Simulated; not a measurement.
The numbers below are computed, except where a source is named.
All-electron atom: Es LVII in [Kr] 4d7. Level of theory: non-relativistic Kohn-Sham, r2SCAN, spin-polarised, spherical densities, point nucleus; open shells are filled with parallel spins first (spin-orbit coupling, left out, can overturn this in heavy ions); meta-GGA in the generalised Kohn-Sham scheme; relativity is left out, which matters for an element this heavy (a radial shooting solver on a logarithmic mesh with Libxc functionals).

Unscreened Slater integrals over Kohn-Sham orbitals (eV). They are taken over the spin-up orbitals.

integral,value
"F0(4d,4d)",85.260
"F2(4d,4d)",43.561
"F4(4d,4d)",29.764
"F0(4d,4p)",83.135
"F2(4d,4p)",42.442
"G1(4d,4p)",50.811
"G3(4d,4p)",33.095
"F0(4d,4s)",82.377
"G2(4d,4s)",38.409
"F0(4p,4p)",81.497
"F2(4p,4p)",42.511
"F0(4p,4s)",80.802
"G1(4p,4s)",54.124
"F0(4s,4s)",80.191

Derived for the open shells (J is the average intra-shell exchange parameter used in DFT+U). 4d: Racah B = F2/49 - 5 F4/441 = 0.5516 eV, C = 35 F4/441 = 2.362 eV, C/B = 4.28, F4/F2 = 0.683, J = (F2 + F4)/14 = 5.238 eV.

Timing: the run behind this took 0.16 s (wall time) on one thread (processor not recorded).
